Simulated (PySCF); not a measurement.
Dipole response of At (astatine, neutral)

[Xe] 4f14 5d10 6s2 6p5, 2P determinant. All numbers are calculated (PySCF 2.14, a scalar-relativistic core potential, in aug-cc-pVQZ-PP with one added diffuse shell each of s, p, d, f, g type with ECP60MDF (8s8p6d4f3g, 117 functions)). Coupled (time-dependent) response in atomic units; α is the mean over directions.

```tsv
method	mean α (bohr³)	α xx, yy, zz	C₆ (like pair)	S(−4)
TPSSh	40.73	36.52, 42.84, 42.84	505.2	342.6
```

S(−4) is the Cauchy moment in α(ω) = α(0) + S(−4) ω² + …

Reference α: 42 ± 4 bohr³ (recommended; Schwerdtfeger and Nagle, table of static dipole polarizabilities (2023 update)). Published C₆: 351.0 (Gould and Bucko (2016)).

Spin-orbit coupling is absent.

α(iu) at TPSSh:

```json
{"u (hartree)": "0", "α(iu) (bohr³)": "40.73"}
{"u (hartree)": "0.0500", "α(iu) (bohr³)": "39.90"}
{"u (hartree)": "0.100", "α(iu) (bohr³)": "37.67"}
{"u (hartree)": "0.200", "α(iu) (bohr³)": "31.29"}
{"u (hartree)": "0.300", "α(iu) (bohr³)": "25.05"}
{"u (hartree)": "0.500", "α(iu) (bohr³)": "16.21"}
{"u (hartree)": "0.750", "α(iu) (bohr³)": "10.27"}
{"u (hartree)": "1.00", "α(iu) (bohr³)": "7.133"}
{"u (hartree)": "1.50", "α(iu) (bohr³)": "4.149"}
{"u (hartree)": "2.00", "α(iu) (bohr³)": "2.793"}
{"u (hartree)": "3.00", "α(iu) (bohr³)": "1.561"}
{"u (hartree)": "5.00", "α(iu) (bohr³)": "0.6983"}
```

A single London oscillator, α(iu) = α/(1 + u²/ω²), gives C₆ = (3/4) ω α². Matching the computed C₆ needs ω = 4 × 505.2 / (3 × 40.73²) = 0.406 hartree.

The components differ because the open shell of this determinant is not spherical; for a pure term their mean is the scalar polarisability.

Energies and moments cover only the electrons outside the core potential. Spin-orbit coupling, absent here, splits the open shell strongly.
